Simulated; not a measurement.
Values are calculated unless marked as measured or tabulated.
All-electron atom: Er+ in [Kr] 4d10 4f12 5s1 5p6 6s1 5f1 (not the ground configuration). Level of theory: scalar-relativistic Kohn-Sham, PBE, spin-polarised, spherical densities, finite nucleus; open shells are filled with parallel spins first (spin-orbit coupling, left out, can overturn this in heavy ions); Fermi nuclear charge, rms radius 5.2516 fm (a radial shooting solver on a logarithmic mesh with Libxc functionals).

Unscreened Slater integrals over Kohn-Sham orbitals (hartree). They are taken over the spin-up orbitals. Empty in this configuration: 5d.

F0(5f,5f): 0.11464
F2(5f,5f): 0.061696
F4(5f,5f): 0.040668
F6(5f,5f): 0.029916
F0(5f,6s): 0.14362
G3(5f,6s): 0.018713
F0(5f,4f): 0.14799
F2(5f,4f): 0.0054485
F4(5f,4f): 0.0014044
F6(5f,4f): 0.00080623
G0(5f,4f): 0.0015832
G2(5f,4f): 0.0013327
G4(5f,4f): 0.00090960
G6(5f,4f): 0.00067111
F0(5f,5p): 0.14687
F2(5f,5p): 0.012299
G2(5f,5p): 0.0012657
G4(5f,5p): 0.00091420
F0(5f,5d): 0.14571
F2(5f,5d): 0.025704
F4(5f,5d): 0.010115
G1(5f,5d): 0.012398
G3(5f,5d): 0.0074164
G5(5f,5d): 0.0051691
F0(6s,6s): 0.28164
F0(6s,4f): 0.36596
G3(6s,4f): 0.014978
F0(6s,5p): 0.34656
G1(6s,5p): 0.029813
F0(6s,5d): 0.31986
G2(6s,5d): 0.099624
F0(4f,4f): 1.1828
F2(4f,4f): 0.54985
F4(4f,4f): 0.34260
F6(4f,4f): 0.24581
F0(4f,5p): 0.74565
F2(4f,5p): 0.25565
G2(4f,5p): 0.13690
G4(4f,5p): 0.10457
F0(4f,5d): 0.52296
F2(4f,5d): 0.12627
F4(4f,5d): 0.061591
G1(4f,5d): 0.064347
G3(4f,5d): 0.049851
G5(4f,5d): 0.037394
F0(5p,5p): 0.62269
F2(5p,5p): 0.33546
F0(5p,5d): 0.47888
F2(5p,5d): 0.22382
G1(5p,5d): 0.25788
G3(5p,5d): 0.15816
F0(5d,5d): 0.40565
F2(5d,5d): 0.20848
F4(5d,5d): 0.13635

Derived for the open shells (J is the average intra-shell exchange parameter used in DFT+U). 4f: F4/F2 = 0.623, F6/F2 = 0.447, J = (286 F2 + 195 F4 + 250 F6)/6435 = 0.04437 hartree. 5f: F4/F2 = 0.659, F6/F2 = 0.485, J = (286 F2 + 195 F4 + 250 F6)/6435 = 0.005137 hartree.

Cost: the calculation behind this took 0.33 s (wall time) on one thread of Arm Neoverse V2. The host was shared with other jobs, which can slow a run.
